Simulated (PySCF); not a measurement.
Species: InMe2(acac), C7H13InO2.
Bonds: In1–C2, In1–C6, In1–O10, In1–O16, O10–C11, C11–C12, C11–C13, C13–C14, C14–C15, C14–O16. Hydrogens: H3, H4, H5 on C2; H7, H8, H9 on C6; H17, H18, H19 on C12; H20 on C13; H21, H22, H23 on C15.

Computed with PySCF, TDDFT PBE0/def2-SVPD, vertical, gas phase, core orbitals frozen in the response, def2 core potentials past Kr. Geometry: PBE0-D3(BJ)/def2-SVP, one conformer, isolated molecule. Spin–orbit coupling is left out.

Each state is given a Gaussian of 0.5 eV full width at half maximum, with ε(max) = 2.175×10⁸ f / Δν̃ (Δν̃ the width in cm⁻¹). The width is an assumption, not a result. The curve ends short of the highest state used, and states not computed would add to its high-energy end.

(E (eV), ε (L mol⁻¹ cm⁻¹)): (3.73, 6), (3.77, 11), (3.81, 22), (3.85, 41), (3.90, 85), (3.94, 146), (3.98, 242), (4.02, 388), (4.06, 600), (4.10, 896), (4.14, 1292), (4.18, 1797), (4.22, 2412), (4.26, 3126), (4.30, 3909), (4.34, 4719), (4.39, 5681), (4.43, 6332), (4.47, 6812), (4.51, 7075), (4.55, 7094), (4.59, 6871), (4.63, 6431), (4.67, 5826), (4.71, 5122), (4.75, 4394), (4.79, 3715), (4.83, 3149), (4.88, 2678), (4.92, 2531), (4.96, 2603), (5.00, 2889), (5.04, 3366), (5.08, 3996), (5.12, 4723), (5.16, 5483), (5.20, 6205), (5.24, 6821), (5.28, 7271), (5.33, 7540), (5.37, 7501), (5.41, 7245), (5.45, 6803), (5.49, 6221), (5.53, 5550), (5.57, 4842), (5.61, 4146), (5.65, 3498), (5.69, 2931), (5.73, 2467), (5.77, 2125), (5.82, 1894), (5.86, 1884), (5.90, 2043), (5.94, 2380), (5.98, 2897)

Task: Locate the maxima and give the states behind the curve.

Result: 273 nm (4.53 eV), ε about 7100, made up of S2 (99%); 232 nm (5.34 eV), ε about 7600, made up of S3 (43%) and S4 (50%) (ε in L mol⁻¹ cm⁻¹; maxima over ε = 5, shares over 10%). At its high-energy end, 5.98 eV, the curve is still rising (ε about 2900, from S5 and S7). The states used: S1 4.48 eV (f 0.0016); S2 4.53 eV (f 0.130); S3 5.32 eV (f 0.060); S4 5.32 eV (f 0.070); S5 5.62 eV (f 0.025); S6 6.13 eV (f 0.0003); S7 6.29 eV (f 0.124); S8 6.50 eV (f 0.065); S9 6.58 eV (f 0.042).

Task: What would ε be at 5.34 eV, the highest of these maxima, with half the width (0.25 eV)?

Result: About 13900 L mol⁻¹ cm⁻¹ against 7550, a factor of about 1.8; a lone state at its own centre would give exactly 2.

Task: Coming from long wavelengths, where does ε first pass 100 L mol⁻¹ cm⁻¹?

Result: At about 317 nm (3.91 eV), 0.57 eV below S1.

Task: On this curve, what absorbance would a 10⁻⁴ mol/L sample give at 308 nm over a 1 cm path?

Result: 308 nm is 4.025 eV, where ε is about 410 L mol⁻¹ cm⁻¹, so A = ε c l ≈ 0.041 (Beer–Lambert, with the gas-phase spectrum and the assumed width).

Run time: the TDDFT PBE0/def2-SVPD run behind this (23 atoms in its input) took 2.8 min of wall time on one thread of Arm Neoverse V1, with a peak memory of 1.5 GiB. The host was shared, so the time is rough.
